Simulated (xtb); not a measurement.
Se(OMe)(SeH) (CH4OSe2), SMILES CO[Se][SeH]. All values are semi-empirical tight-binding results from xtb (GFN2-xTB unless named), good for trends rather than for accurate numbers. Geometry: GFN2-xTB. One conformer was computed; it need not be the lowest.

Optimised geometry:

```xyz
8

Se     0.4372    -0.2000     0.8677
O      1.6493    -0.7421    -0.3840
C      1.3046    -1.8123    -1.2227
H      0.4227    -1.5780    -1.8309
H      2.1610    -1.9560    -1.8829
H      1.1221    -2.7341    -0.6629
Se    -1.1039     0.8851    -0.4160
H     -2.0606    -0.2132    -0.5748
```

Computed properties:
```
Property                                           Value
-----------------------------------------  -------------
orbital gap                                      3.63 eV
zero-point energy                          29.7 kcal/mol
G − E(el) at 298.15 K (modified RRHO)       9.3 kcal/mol
static polarisability (D4 model)              74.9 bohr³
solvation energy, GFN2-xTB/ALPB(water)     -1.5 kcal/mol
solvation energy, GFN2-xTB/ALPB(methanol)  -4.5 kcal/mol
```

Computed atomic charges and the Wiberg bond orders between heavy atoms:
charges (e) Se1 0.09, O2 -0.29, C3 0.05, H4 0.04, H5 0.06, H6 0.04, Se7 -0.13, H8 0.14. Bond orders Se1–O2 1.17, O2–C3 1.00, Se1–Se7 1.34.
